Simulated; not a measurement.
The hassium ion Hs3+, configuration [Rn] 5f14 6d4 7p1 (not the ground configuration).

All-electron calculation, scalar-relativistic Kohn-Sham, TASK exchange with Perdew-Wang LDA correlation, spin-polarised, spherical densities, finite nucleus; open shells are filled with parallel spins first (spin-orbit coupling, left out, can overturn this in heavy ions); meta-GGA in the generalised Kohn-Sham scheme; Fermi nuclear charge, rms radius 5.97 fm (estimated from 0.836 A^(1/3) + 0.57 fm). Program: a radial shooting solver on a logarithmic mesh with Libxc functionals.

Energy parts (eV):
total: -1157200.54
kinetic: 1486466.74
electron-nucleus: -3040374.82
Hartree: 413858.16
exchange-correlation: -17150.62

Orbitals (lengths in bohr, moments of r in powers of bohr):
orbital,occ.,eigenvalue (eV),<1/r>
1s down,1,-174365.7,170.6
1s up,1,-174365.7,170.6
2s up,1,-34946.41,40.32
2s down,1,-34946.21,40.32
2p up,3,-26934.39,29.84
2p down,3,-26934.20,29.84
3s up,1,-9311.378,14.51
3s down,1,-9311.314,14.51
3p up,3,-7157.452,11.66
3p down,3,-7157.390,11.66
3d up,5,-5741.240,10.55
3d down,5,-5741.107,10.55
4s up,1,-2634.016,6.358
4s down,1,-2633.884,6.358
4p up,3,-1933.734,5.273
4p down,3,-1933.615,5.273
4d up,5,-1392.351,4.730
4d down,5,-1392.196,4.730
4f up,7,-873.6247,4.376
4f down,7,-873.4693,4.376
5s up,1,-682.7253,2.987
5s down,1,-682.3866,2.987
5p up,3,-452.1016,2.475
5p down,3,-451.8234,2.474
5d up,5,-257.7513,2.103
5d down,5,-257.4849,2.103
6s up,1,-143.7077,1.319
6s down,1,-142.5570,1.332
6p up,3,-84.4617,1.019
6p down,3,-81.4525,1.046
5f up,7,-78.5065,1.629
5f down,7,-77.7132,1.642
6d up,4,-37.6140,0.7175
7p up,1,-23.3040,0.4301

The highest occupied level is 7p up at -23.304 eV. Spin moment in Bohr magnetons: 5. Summed over all electrons, <r^2> = 58.17 bohr^2, which gives a Langevin (diamagnetic) susceptibility term of -46.1 x 10^-6 cm^3/mol. The density falls to 0.001 e/bohr^3 at r = 4.10 bohr.

Empty levels of this run are not shown, since the potential may be unsettled where no density lies.

Cost: the run behind this took 0.43 s of wall time on one thread (processor not recorded).
